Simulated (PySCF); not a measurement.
How exact exchange moves a shielding

Molecule: `NB1SC=CS1`, C$_{2}$H$_{4}$BNS$_{2}$.

Atoms are numbered as in `[NH2:1][B:2]1[S:3][CH:4]=[CH:5][S:6]1`. Each H is labelled by its parent atom.

GIAO shieldings (ppm, equivalent atoms averaged) in PySCF 2.14 on the PBE0-D3(BJ)/def2-SVP geometry, basis pcSseg-2, gas phase, non-relativistic:

| functional | exact exchange (%) | σ(N1) | σ(B2) | σ(S3/S6) |
| --- | --- | --- | --- | --- |
| BLYP | 0 | 185.3 | 44.7 | 361.7 |
| BP86 | 0 | 187.3 | 49.4 | 377.0 |
| PBE | 0 | 187.4 | 49.0 | 379.6 |
| B3LYP | 20 | 189.5 | 47.9 | 388.1 |
| mPW1PW91 | 25 | 191.7 | 52.6 | 408.9 |
| BHandHLYP | 50 | 195.6 | 53.2 | 428.1 |
| HF | 100 | 204.8 | 64.3 | 499.4 |

Task: Fit each shielding as a line in the percentage of exact exchange.

Result: σ(N1) = 186.6 + 0.18 x (rms 0.7 ppm); σ(B2) = 47.1 + 0.16 x (rms 2.0 ppm); σ(S3/S6) = 371.2 + 1.25 x (rms 7.0 ppm). The functionals also differ in their semilocal parts, which the line can't hold; Hartree–Fock has no correlation at all.

Task: What does the line predict for PBE0 (25 %), and what does the run give?

Result: σ(N1): 191.1 predicted, 192.4 computed; σ(B2): 51.1 predicted, 52.8 computed; σ(S3/S6): 402.4 predicted, 412.3 computed ppm.

Time and hardware: 8 timed runs behind this (inputs of 10 atoms) needed 20 to 41 s of wall time each (median 36 s), on one thread of Arm Neoverse V2. Among them: HF/pcSseg-2 NMR shielding, 20 s; BHandHLYP/pcSseg-2 NMR shielding, 33 s; BP86/pcSseg-2 NMR shielding, 41 s; PBE/pcSseg-2 NMR shielding, 41 s. Each time covers all that its run computed. The hosts were shared with other jobs, which can slow a run.
